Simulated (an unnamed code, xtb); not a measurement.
One start, two levels: H8OSi3 (intended: SMILES O[SiH2][SiH2][SiH3]), positions of O1 and Si3 exchanged.

```xyz
12

O      0.4222    -0.5064    -0.5980
Si    -0.3739     1.5432    -0.2108
Si    -0.2722     2.4797    -1.6452
Si     0.2782    -1.7092     1.2767
H     -0.8950     2.0387    -2.2764
H     -1.7767     1.4482     0.2197
H      0.4218     2.1800     0.8489
H     -0.3708    -1.1481    -1.6568
H      1.8283    -0.4158    -1.0182
H      1.0673    -1.0583     2.3329
H      0.7998    -3.0620     1.0322
H     -1.1290    -1.7899     1.6948
```
Charge 0, spin multiplicity 1.

With GFN2-xTB as run in xtb the first stationary point (minimum) lies 2718.5 kJ/mol below the start; it ends as a unit of H4OSi + H4Si2 held by a long O1···Si3 bond of 2.38 Å, SMILES O[SiH3].[SiH][SiH3]; point group C1.

Task: What does PBE0/def2-TZVP, restricted as run in the unnamed code give from the same start?

Result: A different structure: the first stationary point (very flat minimum (lowest mode 10 cm⁻¹; its symmetry is not resolved)) lies 1591.4 kJ/mol below the start; it ends as a complex of H4OSi + H4Si2 (closest contact O1···H9 3.0 Å); point group C1.
Bond lengths (Å): O1–Si4 1.652, O1–H8 0.958, Si2–Si3 2.234, Si2–H6 1.489, Si2–H7 1.488, Si2–H9 1.644, Si3–H5 1.527, Si3–H9 1.773, Si4–H10 1.480, Si4–H11 1.488, Si4–H12 1.488; angles (°): Si4–O1–H8 117.7, Si3–Si2–H6 128.0, Si3–Si2–H7 122.6, Si3–Si2–H9 51.7, H6–Si2–H7 108.2, H6–Si2–H9 109.1, H7–Si2–H9 103.3, Si2–Si3–H5 83.5, Si2–Si3–H9 46.7, H5–Si3–H9 84.0, O1–Si4–H10 105.7, O1–Si4–H11 111.4, O1–Si4–H12 111.4, H10–Si4–H11 110.1 (the first ones only); closest contact between the pieces: O1···H9 2.99. PBE0: Another start of this set ends 227.5 kJ/mol lower at this level (the intended structure, SMILES O[SiH2][SiH2][SiH3]; C1).
PBE0: Distances between the pieces and their soft modes are only loosely converged. Bonds are judged by distance (1.2 times the sum of covalent radii, 1.32 for bridging hydrogen, 1.5 where pieces are held stiffly; atoms across a flat four-ring of two O, N, S or halogen bridges, and doubly bridged s-block atoms, are not joined).
